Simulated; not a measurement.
Values are calculated unless marked as measured or tabulated.
Pa LXXV, configuration [Ne] 3s2 3p5. Level of theory: scalar-relativistic Kohn-Sham, PBE, spin-polarised, spherical densities, point nucleus; open shells are filled with parallel spins first (spin-orbit coupling, left out, can overturn this in heavy ions) (a radial shooting solver on a logarithmic mesh with Libxc functionals).

Radial electron density D(r) = 4 pi r^2 rho(r):

```
   r/bohr * D(r) (the largest magnitude, 162, reaches the edge; | marks zero)
 0.001298 |         *
  0.00144 |          *
 0.001611 |            *
 0.001787 |              *
 0.001999 |                *
 0.002218 |                  *
 0.002461 |                    *
 0.002753 |                      *
 0.003055 |                         *
 0.003389 |                           *
 0.003791 |                              *
 0.004207 |                                 *
 0.004705 |                                   *
 0.005221 |                                      *
 0.005793 |                                        *
 0.006479 |                                         *
  0.00719 |                                          *
 0.008042 |                                           *
 0.008923 |                                           *
 0.009901 |                                           *
  0.01107 |                                          *
  0.01229 |                                         *
  0.01363 |                                       *
  0.01525 |                                      *
  0.01692 |                                     *
  0.01893 |                                     *
    0.021 |                                      *
   0.0233 |                                        *
  0.02607 |                                           *
  0.02892 |                                               *
  0.03209 |                                                  *
   0.0359 |                                                     *
  0.03983 |                                                      *
  0.04455 |                                                     *
  0.04943 |                                                 *
  0.05485 |                                            *
  0.06135 |                                     *
  0.06808 |                              *
  0.07614 |                        *
  0.08449 |                    *
  0.09375 |                   *
   0.1049 |                    *
   0.1164 |                     *
   0.1291 |                     *
   0.1444 |                    *
   0.1602 |                 *
   0.1792 |            *
   0.1989 |        *
   0.2207 |    *
   0.2468 |  *
   0.2739 |*
   0.3039 *
   0.3399 *
   0.3771 *
   0.4218 *
   0.4681 *
```

D(r) has 3 maxima, at r = 0.00871, 0.0402, 0.127 bohr, and minima at 0.0180, 0.0945 bohr, inside which lie 1.88, 10.44 electrons.

The run behind this needed 0.11 s of wall time on one thread (processor not recorded).
